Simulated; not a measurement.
The same path of F3GeH + H2O (8 atoms, charge 0, multiplicity 1) was run twice with different band settings. Lost on the way: Ge1–H2, O6–H8. Made: Ge1–O6, H2–H8.

Method: RKS PBE-D4/def2-SVP.

Relaxed end points:

```xyz
8
Properties=species:S:1:pos:R:3
Ge 0.167 0.016 0.155
H 0.595 0.448 1.560
F 1.623 0.012 -0.810
F -0.828 1.104 -0.800
F -0.371 -1.638 -0.089
O -2.007 -0.064 1.235
H -2.447 0.477 0.546
H -2.198 -0.984 0.960
```

```xyz
8
Properties=species:S:1:pos:R:3
Ge -0.530 -0.307 -0.429
H 0.168 1.173 2.303
F 0.982 -0.871 0.182
F -0.321 1.369 -0.785
F -0.858 -1.141 -1.914
O -1.850 -0.584 0.699
H -2.521 -1.157 0.275
H -0.535 0.888 2.426
```

Common settings: spring 5.0 eV/Å²; optimiser quadratic models (default); start path through a guess of the saddle point; force threshold 0.05 eV/Å; iteration limit 60; end points relaxed.

| run | movable images | climbing image |
| --- | --- | --- |
| 1 | 7 | yes |
| 2 | 8 | no |

Q: What does each run give, and how far can it be trusted?

A: Run 1: converged after 34 iterations, highest image 1.806 eV above the first end. Neighbouring images differ by up to 1.2 eV, so the band resolves the path poorly. A vibrational analysis at the climbing image gives one clearly imaginary mode, 1258i cm⁻¹: a first-order saddle point.
Run 2: converged after 16 iterations, highest image 1.353 eV above the first end. No image climbed, so the highest image needn't sit at the top of the path.
The orbitals stay closed-shell, which can raise the energy where a bond breaks towards radicals; this wasn't checked here.

Wall-clock times: PBE-D4/def2-SVP relaxation (8 atoms), 34 s; PBE-D4/def2-SVP vibrational analysis, 47 s; PBE-D4/def2-SVP path search (2 runs, 8 atoms), 3.3 to 5.6 min each. They ran on 2 threads of Arm Neoverse V2. Launch command: `dft run input.yaml --threads 2 --pin off --max-ram 3072MiB --backend cpu --events-out ev --progress --plain --runs-dir out`. This isn't a like-for-like benchmark. The hosts were shared with other jobs. The program was a development build.
